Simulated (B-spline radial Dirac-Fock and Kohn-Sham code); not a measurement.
Magnetic form factor of the 5f shell of Bk¹⁰⁺

System: the Bk¹⁰⁺ ion in the configuration 1s2 2s2 2p6 3s2 3p6 3d10 4s2 4p6 4d10 4f14 5s2 5p6 5d10 5f5 6s2 6p2.

Level of theory: relativistic Hartree-Fock (Dirac-Fock) wave functions, averaged over the configuration; a radial B-spline solver. ⟨j_K⟩ is the integral of the 5f radial density with the spherical Bessel function j_K(4πsr), s = sin θ/λ.

```
s (Å⁻¹)     ⟨j0⟩     ⟨j2⟩    ⟨j4⟩    ⟨j6⟩
      0   1.0000   0.0000  0.0000  0.0000
   0.05   0.9798   0.0080  0.0000  0.0000
    0.1   0.9215   0.0309  0.0004  0.0000
   0.15   0.8316   0.0649  0.0018  0.0000
    0.2   0.7194   0.1048  0.0053  0.0002
   0.25   0.5957   0.1452  0.0115  0.0006
    0.3   0.4708   0.1809  0.0209  0.0015
   0.35   0.3533   0.2083  0.0331  0.0032
    0.4   0.2493   0.2252  0.0476  0.0060
   0.45   0.1624   0.2311  0.0631  0.0100
    0.5   0.0939   0.2270  0.0784  0.0153
    0.6   0.0081   0.1958  0.1041  0.0289
    0.7  -0.0249   0.1485  0.1184  0.0444
    0.8  -0.0261   0.1000  0.1200  0.0587
    0.9  -0.0130   0.0589  0.1111  0.0693
      1   0.0037   0.0286  0.0957  0.0751
    1.1   0.0179   0.0092  0.0773  0.0759
    1.2   0.0277  -0.0014  0.0588  0.0726
    1.4   0.0338  -0.0053  0.0281  0.0583
    1.6   0.0284   0.0011  0.0091  0.0405
```

Radial moments of the shell: ⟨r²⟩ = 1.107, ⟨r⁴⟩ = 1.953, ⟨r⁶⟩ = 5.078 in powers of bohr.

Values without a named source are computed, but for edge energies of neutral atoms, which are taken from tables.
